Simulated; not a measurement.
Computed with an electronic-structure code.

A structure relaxed at PBE0-D4/def2-TZVP, charge 0, multiplicity 1:

```json
{"atom": "C1", "x (Å)": "-0.5123", "y (Å)": "1.4751", "z (Å)": "-1.1634"}
{"atom": "C2", "x (Å)": "-0.6775", "y (Å)": "0.3214", "z (Å)": "-0.2125"}
{"atom": "F3", "x (Å)": "-1.3764", "y (Å)": "-0.7014", "z (Å)": "-0.8315"}
{"atom": "C4", "x (Å)": "0.6477", "y (Å)": "-0.2634", "z (Å)": "0.2591"}
{"atom": "F5", "x (Å)": "1.3038", "y (Å)": "0.7047", "z (Å)": "0.9506"}
{"atom": "F6", "x (Å)": "1.4250", "y (Å)": "-0.5966", "z (Å)": "-0.8037"}
{"atom": "C7", "x (Å)": "0.5252", "y (Å)": "-1.5049", "z (Å)": "1.1170"}
{"atom": "F8", "x (Å)": "-0.2616", "y (Å)": "-1.2356", "z (Å)": "2.2090"}
{"atom": "H9", "x (Å)": "0.0363", "y (Å)": "1.1631", "z (Å)": "-2.0525"}
{"atom": "H10", "x (Å)": "-1.4943", "y (Å)": "1.8425", "z (Å)": "-1.4621"}
{"atom": "H11", "x (Å)": "0.0311", "y (Å)": "2.2871", "z (Å)": "-0.6785"}
{"atom": "H12", "x (Å)": "-1.2400", "y (Å)": "0.6102", "z (Å)": "0.6801"}
{"atom": "H13", "x (Å)": "1.5231", "y (Å)": "-1.7954", "z (Å)": "1.4548"}
{"atom": "H14", "x (Å)": "0.0701", "y (Å)": "-2.3068", "z (Å)": "0.5334"}
```

(1) Give its formula and SMILES.

(2) Point group (tolerance 0.08 Å, 0.16 Å for H)?

(3) Summarise the bond lengths by kind.

Answers

(1) C4H6F4, `CC(F)C(F)(F)CF`.

(2) C1.

(3) 3 × C–C 1.504 to 1.523 Å; 6 × C–H 1.090 to 1.094 Å; 4 × C–F 1.358 to 1.385 Å.

Wall time of a run on this molecule (14 atoms): PBE0-D4/def2-TZVP relaxation, 24 s. It ran on one NVIDIA H100 GPU, with 2 threads of AMD EPYC 7R13. The host and GPU were shared with other jobs. The program was a development build.
